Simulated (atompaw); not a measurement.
# Cutoff test, radon, PAW (atompaw)

atompaw 4.2.0.5 input, output lines left out:

```
Rn 86
LDA-PW loggrid 2001 logderivrange -14 5 476
6 6 5 4 0 0
0 0 0
c
c
c
c
v
v
c
c
c
v
v
c
c
v
c
2
1.85 1.45 1.65 1.15
n
n
y
-1.35
n
custom rrkj gramschmidtortho besselshape
bessel
1.05
1.10
1.40
1.55
1.85
1.85
```

The pseudo-atom Hamiltonian at the reference potential is diagonalised in spherical Bessel functions j_l(qr) that vanish at 20 bohr, with q² up to the cutoff. All-electron valence levels (Ry): 5s -11.7790, 6s -1.2530, 5p -8.8170, 6p -0.5863, 5d -3.8223.

**Question.** How do the lowest levels (Ry) of each channel move with the cutoff, and are there ghosts?

**Answer.**

```csv
cutoff (Ry),s #1,s #2,s #3,p #1,p #2,d #1,d #2,f #1,Σ f·Δε (mRy)
8,-9.6302,-0.7920,-0.0022,-6.3619,-0.1583,-2.6698,0.0659,0.1160,34043.5
12,-10.8066,-1.0556,-0.0185,-7.7401,-0.2582,-3.4348,0.0641,0.1160,14643.8
18,-11.5469,-1.2216,-0.0297,-8.4895,-0.3456,-3.7496,0.0629,0.1160,4663.0
30,-11.7600,-1.2483,-0.0317,-8.7821,-0.4337,-3.8191,0.0618,0.1160,1203.8
40,-11.7742,-1.2502,-0.0318,-8.8126,-0.5074,-3.8215,0.0593,0.1160,522.3
50,-11.7766,-1.2523,-0.0319,-8.8151,-0.5732,-3.8221,0.0573,0.1160,97.5
60,-11.7776,-1.2527,-0.0319,-8.8158,-0.5841,-3.8222,0.0573,0.1160,24.7
80,-11.7782,-1.2528,-0.0319,-8.8168,-0.5853,-3.8223,0.0571,0.1160,8.5
110,-11.7784,-1.2529,-0.0319,-8.8169,-0.5860,-3.8223,0.0571,0.1160,2.6
140,-11.7787,-1.2530,-0.0319,-8.8170,-0.5862,-3.8223,0.0571,0.1160,1.0
180,-11.7787,-1.2530,-0.0319,-8.8170,-0.5862,-3.8223,0.0571,0.1160,0.4
400,-11.7788,-1.2530,-0.0319,-8.8170,-0.5863,-3.8223,0.0571,0.1160,0.0
```

Result: no extra level below or beside the all-electron valence levels (s, p, d, f tested); 10 mRy is reached at 80 Ry and 1 mRy at 140 Ry.

Timing: the atompaw run behind this took 0.87 s (wall time) on one thread (processor not recorded).
